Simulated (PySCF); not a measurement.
Cl$_{2}$Cu, charge +1, closed-shell singlet (a restricted solution that breaks the linear molecule's axial symmetry and need not be the ground state, as a triplet may lie lower), geometry from GFN2-xTB of the parent state (such geometries of metal compounds can be far from the true shape) (a state made from the parent by changing its charge).

The PySCF input:
```python
from pyscf import gto, scf, dft

mol = gto.M(
    atom='''
Cu    0.000000    0.000000    0.000000
Cl   -0.000000   -0.000000   -2.034859
Cl    0.000000    0.000000    2.034859
''',
    basis='cc-pvdz',
    charge=1,
    spin=0,
    verbose=5,
)

mf = dft.RKS(mol)
mf.xc = 'b3lyp'
mf.kernel()
mf.analyze()
```

What number of basis functions does B3LYP/cc-pVDZ run with PySCF give?

79

Predict the nuclear repulsion energy from B3LYP/cc-pVDZ.

293.9933 Eh

What total energy does B3LYP/cc-pVDZ give?

-2560.6816 Eh

Roughly what does it cost on one core?

about 12 core-seconds (a rough figure).
